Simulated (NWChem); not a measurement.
|  | SMILES | formula | geometry optimised at |
|---|---|---|---|
| A | [Cl][Mg][Br] | MgBrCl | PBE0/def2-SVP |
| B | [F][Sb]([F])([F])([F])[F] | SbF5 | PBE0/def2-SVP |
| C | [Cl][Mg][I] | MgICl | PBE0/def2-SVP |
| D | [MgH][Cl] | MgHCl | PBE0/def2-SVP |

Rank by static isotropic polarisability, lowest first, as NWChem gives it at B3LYP/def2-SVPD; def2 core potentials past Kr.

B (38.9 bohr³), D (42.3 bohr³), A (59.0 bohr³), C (74.8 bohr³)
